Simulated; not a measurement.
Species: the actinium ion Ac2+. Configuration: [Rn] 7s(up 0.625, down 0.375) (fractional occupations, a model configuration).

Method: scalar-relativistic Kohn-Sham, r2SCAN, spin-polarised, spherical densities, finite nucleus; meta-GGA in the generalised Kohn-Sham scheme; Fermi nuclear charge, rms radius 5.6697 fm; computed with a radial shooting solver on a logarithmic mesh with Libxc functionals.

Energy parts (eV):
total: -699167.17
kinetic: 810798.93
electron-nucleus: -1758769.78
Hartree: 260907.21
exchange-correlation: -12103.53

Orbitals (lengths in bohr, moments of r in powers of bohr; r(90%) holds 90 % of the orbital's charge):
orbital   occ.  eigenvalue (eV)       <r^4>  r(90%)
1s up        1        -107128.0   2.336e-07  0.0265
1s down      1        -107128.0   2.336e-07  0.0265
2s up        1        -19824.11  0.00003249  0.0939
2s down      1        -19824.11  0.00003249  0.0939
2p up        3        -16655.38  0.00002868  0.0909
2p down      3        -16655.38  0.00002868  0.0909
3s up        1        -4968.466    0.001147   0.228
3s down      1        -4968.464    0.001147   0.228
3p up        3        -4077.608    0.001339   0.237
3p down      3        -4077.606    0.001339   0.237
3d up        5        -3261.279    0.001034   0.223
3d down      5        -3261.278    0.001034   0.223
4s up        1        -1253.638     0.02367   0.483
4s down      1        -1253.634     0.02366   0.483
4p up        3        -961.1286     0.03239   0.523
4p down      3        -961.1245     0.03239   0.523
4d up        5        -651.0588     0.04152   0.558
4d down      5        -651.0542     0.04152   0.558
4f up        7        -318.0452     0.05198   0.590
4f down      7        -318.0408     0.05198   0.590
5s up        1        -281.0574      0.4620    1.01
5s down      1        -281.0511      0.4620    1.01
5p up        3        -192.9287      0.7617    1.15
5p down      3        -192.9208      0.7615    1.15
5d up        5         -95.9245       1.695    1.41
5d down      5         -95.9080       1.694    1.40
6s up        1         -55.5701       11.77    2.28
6s down      1         -55.5538       11.76    2.28
6p up        3         -34.4633       26.59    2.79
6p down      3         -34.4425       26.13    2.78
7s up    0.625         -14.5834       341.9    5.30
7s down  0.375         -14.1096       355.3    5.35

The highest occupied level is 7s down at -14.110 eV. The density falls to 0.001 e/bohr^3 at r = 4.57 bohr. The spin density at the nucleus is 43.12 e/bohr^3 (1s 0.19, 2s 0.07, 3s 0.04, 4s 0.01, 5s 0.10, 6s 1.22, 7s 41.48). Spin moment in Bohr magnetons: 0.25.

Cost: the calculation behind this took 0.38 s of wall time on one thread (processor not recorded).
